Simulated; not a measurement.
Cu(SMe2)(N(SiH3)2) (C2H12CuNSSi2), relaxed as a triplet with UKS r2SCAN-D4/def2-SVP, starting from the r2SCAN-D4/def2-SVP geometry of the neutral singlet. Force threshold 0.02 eV/Å.

The relaxation made no stability test and no search for a lower SCF solution. At r2SCAN-D4/def2-SVP a singlet of charge 0 lies 2.59 eV below the triplet, each at its own geometry.

Start:

```xyz
19

Cu    0.214   -0.086   -0.543
S     2.245    0.138    0.137
C     2.374   -1.029    1.530
C     2.244    1.716    1.048
H     1.543   -0.886    2.235
H     3.342   -0.893    2.034
H     2.323   -2.040    1.104
H     1.422    1.744    1.776
H     3.214    1.850    1.549
H     2.103    2.512    0.304
N    -1.535   -0.282   -1.044
Si   -2.647   -0.235    0.268
Si   -1.886   -0.427   -2.723
H    -3.578    0.947    0.248
H    -1.893   -0.150    1.570
H    -3.525   -1.452    0.364
H    -2.680   -1.659   -3.061
H    -0.611   -0.499   -3.513
H    -2.669    0.731   -3.282
```

Task: Estimate the energy that the relaxation releases and the steps that it takes.

Result: 145.8 kJ/mol, in 38 steps; 6.7 min on 4 threads of Arm Neoverse V1 on a shared host. The force fell under the threshold at step 36, but the optimiser went on. No frequencies were taken in this run, so the end may be a saddle point.

Task: Does the start keep its bonding?

Result: By distances, no bond broke or formed. The bond that changes most is Cu1–S2, from 2.15 to 2.41 Å (atoms count from 1).

Task: Predict the relaxed structure.

Result: 
```xyz
19

Cu   -0.0689   -1.7758    0.1038
S     1.6579   -0.1142   -0.1166
C     2.8130   -0.7487    1.1246
C     0.9402    1.2839    0.7867
H     2.2752   -1.0039    2.0503
H     3.6015   -0.0044    1.3145
H     3.2563   -1.6618    0.7043
H     0.4598    0.9392    1.7150
H     1.7232    2.0228    1.0113
H     0.1853    1.7320    0.1264
N    -1.4117   -0.6949   -0.6962
Si   -2.5416   -0.0120    0.4240
Si   -1.1213   -0.2374   -2.3418
H    -2.4580    1.4857    0.5516
H    -2.2753   -0.5833    1.7844
H    -3.9515   -0.3387    0.0345
H    -2.4085   -0.1542   -3.1051
H    -0.2286   -1.2383   -3.0043
H    -0.4468    1.1040   -2.4675
```
Bond lengths: 2 × C–S 1.81 Å; 2 × N–Si 1.73 Å; 1 × Cu–S 2.41 Å; 1 × Cu–N 1.90 Å; 6 × C–H 1.10 Å; 6 × H–Si 1.50 to 1.51 Å.
